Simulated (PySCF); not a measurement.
Intended: AlF2, doublet, at a GFN2-xTB geometry (such geometries of metal compounds can be far from the true shape), CASSCF(3,5)/6-31G (PySCF).

PySCF was given this input:
```python
from pyscf import gto, scf, mcscf
import numpy

mol = gto.M(
    atom='''
Al   -0.004514    0.349223    0.001953
F     1.554844   -0.232160   -0.001251
F    -1.548323   -0.272273   -0.001571
''',
    basis='6-31g',
    charge=0,
    spin=1,
    verbose=3,
)

mf = scf.ROHF(mol)
mf.kernel()
mc = mcscf.CASSCF(mf, 5, 4)
mc.fix_spin_(ss=0.75)
mc.kernel()
occ = numpy.linalg.eigvalsh(mc.fcisolver.make_rdm1(mc.ci, mc.ncas, mc.nelecas))[::-1]
ss = mc.fcisolver.spin_square(mc.ci, mc.ncas, mc.nelecas)[0]
print('natural occupations', occ.round(4), ' <S^2>', round(ss, 4))
```

Output, abridged:

```
converged SCF energy = -440.817331875381
Traceback (most recent call last):
  File "input.py", line 20, in <module>
  File "site-packages/pyscf/mcscf/mc1step.py", line 870, in kernel
  File "site-packages/pyscf/mcscf/casci.py", line 875, in check_sanity
  File "site-packages/pyscf/mcscf/casci.py", line 825, in ncore
AssertionError
```

Q: What went wrong, and how is it mended?

A: The active electrons leave an odd number for the core. The run stops with an error: `AssertionError`. Mend: 3 active electrons.
```diff
 mf.kernel()
-mc = mcscf.CASSCF(mf, 5, 4)
+mc = mcscf.CASSCF(mf, 5, 3)
 mc.fix_spin_(ss=0.75)
```
The mended run converges to -440.83401 Eh.
